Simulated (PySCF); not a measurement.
C₅H₅Cl, SMILES ClC1=CCC=C1. Atoms are numbered in the order given.

```xyz
11

Cl    -0.0011    -2.0193     0.0000
C     -0.0423    -0.3002     0.0000
C     -1.1420     0.4818     0.0000
C     -0.6864     1.9051     0.0000
C      0.8072     1.8120     0.0000
C      1.1733     0.5147     0.0000
H     -2.1781     0.1475     0.0000
H     -1.0600     2.4599     0.8813
H     -1.0600     2.4599    -0.8813
H      1.4741     2.6749     0.0000
H      2.1834     0.1050     0.0000
```

The structure is a stationary point at PBE0-D3(BJ)/def2-SVP. The values are those of a single conformer.

Method: PySCF with PBE/def2-TZVP.

ESP charges are fitted to the potential on shells at 1.4 to 2.0 van der Waals radii. Atomic charges (e):

```json
[
 {"atom": "Cl1", "ESP fit": "-0.09", "IAO": "-0.01", "meta-Löwdin": "-0.03", "Mulliken": "-0.11", "Löwdin": "0.41"},
 {"atom": "C2", "ESP fit": "0.07", "IAO": "-0.04", "meta-Löwdin": "-0.01", "Mulliken": "[?]", "Löwdin": "-0.47"},
 {"atom": "C3", "ESP fit": "-0.18", "IAO": "-0.19", "meta-Löwdin": "-0.16", "Mulliken": "-0.22", "Löwdin": "-0.16"},
 {"atom": "C4", "ESP fit": "-0.07", "IAO": "-0.27", "meta-Löwdin": "-0.21", "Mulliken": "-0.06", "Löwdin": "-0.23"},
 {"atom": "C5", "ESP fit": "-0.16", "IAO": "-0.15", "meta-Löwdin": "-0.13", "Mulliken": "[?]", "Löwdin": "-0.15"},
 {"atom": "C6", "ESP fit": "-0.18", "IAO": "-0.17", "meta-Löwdin": "-0.14", "Mulliken": "[?]", "Löwdin": "-0.15"},
 {"atom": "H7", "ESP fit": "0.13", "IAO": "0.16", "meta-Löwdin": "0.13", "Mulliken": "[?]", "Löwdin": "0.14"},
 {"atom": "H8", "ESP fit": "0.10", "IAO": "0.18", "meta-Löwdin": "0.15", "Mulliken": "[?]", "Löwdin": "0.17"},
 {"atom": "H9", "ESP fit": "0.10", "IAO": "0.18", "meta-Löwdin": "0.15", "Mulliken": "[?]", "Löwdin": "0.17"},
 {"atom": "H10", "ESP fit": "0.12", "IAO": "0.16", "meta-Löwdin": "0.13", "Mulliken": "0.12", "Löwdin": "0.14"},
 {"atom": "H11", "ESP fit": "0.16", "IAO": "0.16", "meta-Löwdin": "0.13", "Mulliken": "0.12", "Löwdin": "0.14"}
]
```

Complete the blanks. (The exact figures need the calculation; the answer reports its results.)


- C2, Mulliken: 0.11
- C5, Mulliken: -0.18
- C6, Mulliken: -0.13
- H7, Mulliken: 0.12
- H8, Mulliken: 0.12
- H9, Mulliken: 0.12

Give the Mayer and Wiberg (Löwdin basis) orders of the bonds. (An estimate is asked for; the answer gives what the named calculation found.)


```tsv
bond	Mayer	Wiberg
Cl1–C2	1.05	1.73
C2–C3	1.70	1.82
C3–C4	1.06	1.22
C4–C5	1.06	1.22
C2–C6	1.08	1.26
C5–C6	1.77	1.90
C3–H7	0.96	0.85
C4–H8	0.89	0.81
C4–H9	0.89	0.81
C5–H10	0.96	0.85
C6–H11	0.96	0.84
```
